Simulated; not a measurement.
InEt2(nPr) (C7H17In), relaxed as a singlet with RKS PBE-D4/def2-SVP, starting from the GFN2-xTB geometry. Force threshold 0.03 eV/Å.

In the def2 sets In takes a core potential; there is no spin–orbit coupling.

Start:

```tsv
atom	x (Å)	y (Å)	z (Å)
In1	-0.354	-0.365	0.463
C2	-1.484	1.142	1.760
C3	-1.258	0.853	3.241
H4	-2.549	1.086	1.525
H5	-1.137	2.150	1.517
H6	-1.797	1.568	3.867
H7	-1.607	-0.149	3.497
H8	-0.198	0.918	3.491
C9	-1.380	-2.310	-0.169
C10	-2.306	-2.074	-1.357
H11	-1.949	-2.705	0.677
H12	-0.610	-3.041	-0.429
H13	-2.810	-2.998	-1.652
H14	-3.073	-1.337	-1.110
H15	-1.747	-1.706	-2.219
C16	1.773	0.089	-0.236
C17	1.752	1.027	-1.437
C18	3.162	1.347	-1.931
H19	2.264	-0.852	-0.501
H20	2.334	0.544	0.585
H21	1.248	1.963	-1.166
H22	1.183	0.571	-2.255
H23	3.671	0.436	-2.240
H24	3.127	2.027	-2.781
H25	3.745	1.815	-1.140
```

| step | energy (eV) | largest force component (eV/Å) | SCF passes |
| --- | --- | --- | --- |
| 1 | -12693.5640 | 0.862 | 22 |
| 2 | -12693.7251 | 0.334 | 19 |
| 3 | -12693.7599 | 0.162 | 19 |
| 4 | -12693.7626 | 0.043 | 20 |
| 5 | -12693.7629 | 0.023 | 13 |

Force components are those of the run's own axes.

End:

Cartesian coordinates in Å:
```
In -0.346 -0.381 0.464
C -1.438 1.087 1.718
C -1.244 0.838 3.220
H -2.514 1.034 1.448
H -1.086 2.103 1.440
H -1.797 1.578 3.842
H -1.604 -0.166 3.531
H -0.178 0.906 3.524
C -1.351 -2.258 -0.155
C -2.303 -2.052 -1.342
H -1.904 -2.650 0.725
H -0.568 -3.004 -0.402
H -2.816 -2.995 -1.637
H -3.103 -1.314 -1.116
H -1.774 -1.685 -2.247
C 1.709 0.074 -0.225
C 1.734 1.025 -1.432
C 3.152 1.353 -1.920
H 2.216 -0.883 -0.475
H 2.268 0.521 0.626
H 1.212 1.976 -1.180
H 1.158 0.587 -2.278
H 3.690 0.431 -2.224
H 3.143 2.042 -2.790
H 3.748 1.832 -1.115
```

By distances, no bond broke or formed. The bond that changes most is In1–C9, from 2.29 to 2.22 Å (atoms count from 1).

No frequencies were taken in this run, so the end may be a saddle point.

It took 12 s on 4 threads of Arm Neoverse V2 on a shared host.
